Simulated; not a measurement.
The gradient vanishes at this geometry of AlH(OH)2 (point group C2v).

```xyz
6

Al     0.1935     0.0000     0.0437
H      1.7425     0.0000     0.3935
O     -0.6995     1.4424    -0.1578
H     -0.2685     2.3021    -0.0608
O     -0.6995    -1.4424    -0.1578
H     -0.2685    -2.3021    -0.0608
```
Charge 0, spin multiplicity 1.

**Question.** Is this stationary point a minimum or a saddle point for PBE-D3(BJ)/def2-TZVP, restricted? Give the evidence from the Hessian.

**Answer.** Minimum. Modes (cm⁻¹): 237, 287, 351, 471, 540, 654 (the lowest ones). The finite-difference Hessian keeps the D3 coordination weights fixed. Another start of this set ends 4.63 kJ/mol lower at this level (trigonal planar; that end against this one: another conformation, H–O–Al–O torsions 0/180° against 180°; Cs).
